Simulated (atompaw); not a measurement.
PBEsol PAW (atompaw) dataset for Sb (Z = 51), scalar-relativistic all-electron reference.

```json
{
  "Element": "Sb (Z = 51)",
  "Generator": "atompaw 4.2.0.5",
  "Type": "PAW",
  "Functional": "PBEsol",
  "Relativity": "scalar-relativistic",
  "Frozen core": "[Kr] 4d10",
  "Valence charge": "5",
  "Reference configuration": "5s2 5p1 (charge +2)",
  "Partial waves": "5s (bound): rc 1.80 bohr; 5s channel at -1.7 Ry: rc 1.95 bohr; 5p (bound): rc 1.95 bohr; 5p channel at -0.65 Ry: rc 1.95 bohr",
  "Local potential": "bessel scheme, radius 1.65 bohr",
  "Core correction": "smooth core density matched at 1.45 bohr",
  "Augmentation charge": "besselshape compensation charge, radius 1.45 bohr; PAW radius 1.95 bohr; waves and projectors: custom rrkj vanderbiltortho"
}
```

All-electron outer shells of the reference configuration (PBEsol, scalar-relativistic, ld1.x):

```csv
shell,level (eV),outermost node (bohr),outermost maximum (bohr)
5s,-29.51,0.95,1.83
5p,-20.13,1.03,2.16
```

Does the generator finish with these settings?

No. atompaw 4.2.0.5 stopped with "atompaw: The overlap operator has at least one negative eigenvalue!": the overlap operator built from these waves and projectors is not positive definite.

Cost: the atompaw run behind this lasted 1.1 s of wall time on one thread (processor not recorded).
